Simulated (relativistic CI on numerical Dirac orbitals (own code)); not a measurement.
## Ra³⁺: computed level list

Calculated at this level of theory: Dirac-Coulomb-Breit CI, orbitals from a KLI potential per configuration, model QED, valence Slater integrals scaled by 0.85, P86 correlation energy added to each configuration (own radial code, finite nucleus).

CI space (outside the closed core [Xe] 4f14 5d10): 6s²6p⁵, 6s²6p⁴6d, 6s6p⁶, 6s²6p⁴6f, 6s²6p⁴7s, 6s²6p⁴5f, 6s²6p⁴7p, 6s6p⁵6d, 6s²6p⁴8s, 6s²6p⁴7d, 6s²6p³5f6d, 6s²6p⁴8p, 6s6p⁵6f. Double excitations out of closed p, d and f shells are left out; levels of such configurations are missing from the list, as are those of other unlisted configurations, and high levels can miss mixing partners.

The lowest level is 6s²6p⁵ ²P°3/2, with 99 % of that term; Hund's rules for 6s²6p⁵ give ²P° with J = 3/2, in agreement.

```csv
No.,Configuration,Term,J,E (cm⁻¹),%,Next component (%),jj configuration (%)
1,6s²6p⁵,²P°,3/2,0.0,99,1 6s²6p⁴5f ²P°,6p3/2^3 (99)
2,6s²6p⁵,²P°,1/2,49259.0,98,1 6s²6p⁴5f ²P°,6p1/2 6p3/2^4 (98)
3,6p⁴(3P)6d,⁴D,3/2,133164.2,41,28 ²D,6p3/2^2 6d3/2 (97)
4,6p⁴(3P)6d,⁴D,5/2,133744.1,55,17 ²D,6p3/2^2 6d3/2 (80)
5,6p⁴(1D)6d,²P,1/2,134460.7,43,30 ⁴P,6p3/2^2 6d3/2 (81)
6,6p⁴(3P)6d,⁴D,7/2,135676.0,54,25 ⁴F,6p3/2^2 6d5/2 (67)
7,6p⁴(3P)6d,⁴F,9/2,139226.2,73,26 ²G,6p3/2^2 6d5/2 (98)
8,6p⁴(1D)6d,²S,1/2,139365.0,31,30 ²P,6p3/2^2 6d5/2 (72)
9,6p⁴(3P)6d,²F,7/2,140428.0,55,28 ²G,6p3/2^2 6d3/2 (68)
10,6p⁴(1S)6d,²D,3/2,145193.5,39,23 ⁴P,6p3/2^2 6d5/2 (40)
11,6p⁴(3P)7s,⁴P,5/2,148255.2,59,19 ²D,6p3/2^2 7s (77)
12,6p⁴(3P)7s,²P,3/2,154327.3,28,26 6s²6p⁴6d ²D,6p3/2^2 6d3/2 (49)
13,6p⁴(1S)6d,²D,5/2,155656.1,31,23 ²F,6p3/2^2 6d5/2 (74)
14,6p⁴(3P)5f,⁴F°,5/2,157324.2,52,29 ²F°,6p3/2^2 5f5/2 (96)
15,6p⁴(3P)5f,⁴F°,7/2,157831.6,64,15 ²F°,6p3/2^2 5f5/2 (63)
16,6p⁴(1D)5f,²D°,3/2,159312.8,42,35 ⁴F°,6p3/2^2 5f5/2 (87)
17,6p⁴(3P)5f,⁴F°,9/2,159473.4,60,19 ⁴G°,6p3/2^2 5f7/2 (84)
18,6s²6p⁴6d,²D,3/2,159493.1,23,19 6s²6p⁴7s ²P,6p3/2^2 6d5/2 (47)
19,6p⁴(1S)6d,²D,5/2,160762.7,37,32 ⁴F,6p3/2^2 6d5/2 (72)
20,6p⁴(3P)5f,⁴G°,11/2,163679.6,71,28 ²H°,6p3/2^2 5f7/2 (99)
21,6p⁴(3P)5f,⁴D°,1/2,164610.7,70,28 ²P°,6p3/2^2 5f5/2 (98)
22,6p⁴(1S)7s,²S,1/2,165130.4,51,30 ⁴P,6p3/2^2 7s (91)
23,6p⁴(3P)5f,²G°,9/2,165344.5,49,31 ²H°,6p3/2^2 5f5/2 (88)
24,6p⁴(3P)5f,⁴D°,3/2,168853.6,36,32 ²P°,6p3/2^2 5f7/2 (87)
25,6p⁴(3P)5f,²F°,5/2,169980.7,47,31 ⁴D°,6p3/2^2 5f7/2 (68)
26,6s6p⁶,²S,1/2,172926.3,39,28 6s²6p⁴6d ⁴P,6s (39)
27,6p⁴(3P)5f,²F°,7/2,174812.4,44,33 ²G°,6p3/2^2 5f7/2 (67)
28,6p⁴(3P)6d,⁴D,1/2,178781.9,75,16 ²P,6p1/2 6p3/2^3 6d3/2 (91)
29,6p⁴(1S)5f,²F°,7/2,179955.3,50,20 ⁴G°,6p3/2^2 5f7/2 (89)
30,6p⁴(1S)5f,²F°,5/2,180851.7,40,34 ⁴G°,6p3/2^2 5f5/2 (67)
31,6p⁴(3P)6d,⁴D,3/2,182971.5,41,17 ⁴F,6p1/2 6p3/2^3 6d3/2 (80)
32,6p⁴(3P)7p,⁴P°,3/2,184019.0,39,24 ²P°,6p3/2^2 7p1/2 (98)
33,6p⁴(3P)7p,²D°,5/2,184996.5,33,30 ⁴D°,6p3/2^2 7p1/2 (98)
34,6p⁴(3P)6d,⁴F,7/2,186277.5,46,34 ⁴D,6p1/2 6p3/2^3 6d5/2 (97)
35,6p⁴(3P)6d,⁴F,5/2,188766.8,38,31 ²D,6p1/2 6p3/2^3 6d3/2 (67)
36,6p⁴(1D)6d,²P,3/2,189827.4,55,18 ⁴P,6p1/2 6p3/2^3 6d5/2 (85)
37,6p⁴(1D)6d,²G,7/2,191755.1,60,26 ²F,6p1/2 6p3/2^3 6d3/2 (97)
38,6p⁴(3P)6d,²F,5/2,192050.0,67,22 ⁴P,6p1/2 6p3/2^3 6d5/2 (71)
39,6p⁴(3P)7p,²P°,1/2,192849.7,67,16 ⁴P°,6p3/2^2 7p3/2 (73)
40,6p⁴(1D)6d,²G,9/2,194065.8,72,26 ⁴F,6p1/2 6p3/2^3 6d5/2 (98)
41,6p⁴(3P)7p,²D°,5/2,194120.6,48,42 ⁴P°,6p3/2^2 7p3/2 (98)
42,6p⁴(3P)7p,⁴D°,7/2,194415.6,74,26 ²F°,6p3/2^2 7p3/2 (99)
43,6p⁴(1D)6d,²D,5/2,196654.9,51,19 ²F,6p1/2 6p3/2^3 6d5/2 (90)
44,6p⁴(1S)7p,²P°,1/2,199768.2,45,28 ⁴D°,6p3/2^2 7p1/2 (72)
45,6p⁴(3P)7s,⁴P,3/2,200056.0,58,16 6s²6p⁴6d ²P,6p1/2 6p3/2^3 7s (72)
46,6p⁴(3P)7p,²P°,3/2,200682.3,49,24 ²D°,6p3/2^2 7p3/2 (98)
47,6p⁴(1D)6d,²F,7/2,200900.0,79,7 ²G,6p1/2 6p3/2^3 6d5/2 (95)
48,6p⁴(3P)5f,⁴F°,3/2,202223.0,64,25 ²D°,6p1/2 6p3/2^3 5f5/2 (95)
49,6p⁴(3P)7s,²P,1/2,202795.7,63,32 ⁴P,6p1/2 6p3/2^3 7s (95)
50,6p⁴(1D)6d,²P,3/2,203482.1,42,20 6s²6p⁴7s ⁴P,6p1/2 6p3/2^3 6d3/2 (46)
51,6p⁴(3P)6d,²D,5/2,205419.1,56,26 ²F,6p1/2 6p3/2^3 6d3/2 (82)
52,6p⁴(3P)5f,⁴G°,9/2,207590.4,44,34 ⁴F°,6p1/2 6p3/2^3 5f7/2 (96)
53,6p⁴(3P)5f,⁴F°,5/2,207970.4,34,21 ²F°,6p1/2 6p3/2^3 5f5/2 (62)
54,6p⁴(1D)7s,²D,5/2,208944.0,72,22 ⁴P,6p1/2 6p3/2^3 7s (93)
55,6p⁴(1S)7p,²P°,3/2,209023.3,55,17 ⁴D°,6p3/2^2 7p3/2 (96)
56,6p⁴(1D)7s,²D,3/2,210210.3,54,22 ²P,6p1/2 6p3/2^3 7s (77)
57,6p⁴(1D)6d,²P,1/2,212888.2,60,12 6s6p⁶ ²S,6p1/2 6p3/2^3 6d3/2 (59)
58,6p⁴(3P)5f,⁴G°,7/2,213316.4,51,26 ²F°,6p1/2 6p3/2^3 5f5/2 (71)
59,6p⁴(1D)5f,²D°,5/2,214025.2,67,20 ⁴D°,6p1/2 6p3/2^3 5f7/2 (88)
60,6p⁴(1D)5f,²H°,9/2,215063.4,64,25 ²G°,6p1/2 6p3/2^3 5f5/2 (99)
61,6p⁴(3P)5f,²G°,7/2,215116.7,61,26 ⁴D°,6p1/2 6p3/2^3 5f7/2 (72)
62,6p⁴(1D)5f,²H°,11/2,216025.5,72,28 ⁴G°,6p1/2 6p3/2^3 5f7/2 (99)
63,6p⁴(1D)5f,²P°,3/2,216307.0,59,28 ⁴D°,6p1/2 6p3/2^3 5f5/2 (49)
64,6p⁴(1D)5f,²P°,1/2,216524.6,69,29 ⁴D°,6p1/2 6p3/2^3 5f5/2 (98)
65,6p⁴(1D)6d,²D,3/2,216958.1,64,10 ⁴F,6p1/2 6p3/2^3 6d5/2 (56)
66,6p⁴(1D)5f,²F°,7/2,220491.7,78,11 ⁴F°,6p1/2 6p3/2^3 5f7/2 (87)
67,6p⁴(1D)5f,²D°,5/2,222349.0,55,22 ⁴G°,6p1/2 6p3/2^3 5f5/2 (59)
68,6p⁴(1D)5f,²G°,7/2,224001.1,67,26 ²F°,6p1/2 6p3/2^3 5f5/2 (90)
69,6p⁴(1D)5f,²G°,9/2,225154.8,84,9 ⁴G°,6p1/2 6p3/2^3 5f7/2 (97)
70,6p⁴(1D)6d,²S,1/2,230150.2,33,26 ²P,6p1/2 6p3/2^3 6d5/2 (56)
```

Energies count from the lowest computed level; ° marks odd parity. Percentages are summed over parent terms; the parents shown are those of the largest component, closed shells are left out there. Filled j subshells are mostly left out of the jj labels.

The mean weight of the leading LS term, summed over parents, in these 70 levels is 55 %, and that of the leading jj configuration (from the same eigenvectors) 81 %, so jj coupling describes them better and the LS labels are nominal.

For a near-neutral ion this model can misplace configurations by up to about 10,000 cm⁻¹ (more where the count of f electrons changes) and terms by 10 to 25 % of their spread. Rates follow the energies as ν³ (E1, M1) or ν⁵ (E2), so they and the lifetimes can be off by large factors. The fine structure of a lone outer electron comes out too small, for d and f at times inverted, and misplaced configurations move strength between like terms.

LS names give the leading component of a level, which can be under half, so a name can repeat, a term be missing and a line seem to break the LS rules.

Timing: the calculation behind this took 2.6 s on one thread of Arm Neoverse N1. The host was shared, so the time is rough.
